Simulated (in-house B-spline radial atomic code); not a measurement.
Orbital energies and mean radii along the 72-electron series, configuration [Xe] 4f14 5d4. The effective charge is n√(-2ε), a non-relativistic measure. Computed with a radial B-spline atomic code at the basis-set limit: Dirac-Hartree-Fock, average of the configuration, finite nuclei.

| ion | Z | energy of 4f7/2 (Eh) | mean radius of 4f7/2 (bohr) | energy of 4d5/2 (Eh) | mean radius of 4d5/2 (bohr) | energy of 5p3/2 (Eh) | mean radius of 5p3/2 (bohr) | energy of 5s1/2 (Eh) | mean radius of 5s1/2 (bohr) | effective charge of 4f7/2 |
| --- | --- | --- | --- | --- | --- | --- | --- | --- | --- | --- |
| Md29+ | 101 | -52.23 | 0.29616 | -68.352 | 0.31067 | -37.53 | 0.60442 | -45.485 | 0.53543 | 40.882 |
| No30+ | 102 | -54.987 | 0.29113 | -71.432 | 0.30603 | -39.465 | 0.59325 | -47.839 | 0.52486 | 41.948 |
| Lr31+ | 103 | ? | ? | ? | ? | ? | ? | ? | ? | ? |
| Rf32+ | 104 | -60.688 | 0.28159 | -77.785 | 0.29716 | -43.469 | 0.57212 | -52.741 | 0.5047 | 44.068 |
| Db33+ | 105 | -63.631 | 0.27706 | -81.057 | 0.29291 | -45.538 | 0.56211 | -55.292 | 0.49507 | 45.124 |
| Sg34+ | 106 | ? | ? | ? | ? | ? | ? | ? | ? | ? |
| Bh35+ | 107 | -69.7 | 0.26847 | -87.791 | 0.28476 | -49.809 | 0.54312 | -60.598 | 0.47664 | 47.227 |

(1) Fill in the row of Lr31+.

(2) Fill in the row of Sg34+.

(3) How does the screening of 4f7/2 change?

## Answers

(1) energy of 4f7/2 (Eh): -57.807; mean radius of 4f7/2 (bohr): 0.28627; energy of 4d5/2 (Eh): -74.577; mean radius of 4d5/2 (bohr): 0.30153; energy of 5p3/2 (Eh): -41.445; mean radius of 5p3/2 (bohr): 0.58249; energy of 5s1/2 (Eh): -50.257; mean radius of 5s1/2 (bohr): 0.51463; effective charge of 4f7/2: 43.01.

(2) energy of 4f7/2 (Eh): -66.635; mean radius of 4f7/2 (bohr): 0.27269; energy of 4d5/2 (Eh): -84.392; mean radius of 4d5/2 (bohr): 0.28878; energy of 5p3/2 (Eh): -47.651; mean radius of 5p3/2 (bohr): 0.55245; energy of 5s1/2 (Eh): -57.91; mean radius of 5s1/2 (bohr): 0.48572; effective charge of 4f7/2: 46.177.

(3) Z less the effective charge goes from 60.12 at Z = 101 to 59.77 at Z = 107.

Timing: 7 timed runs behind this took 0.93 to 1.9 s of wall time each (median 1.1 s), on one thread (processor not recorded).
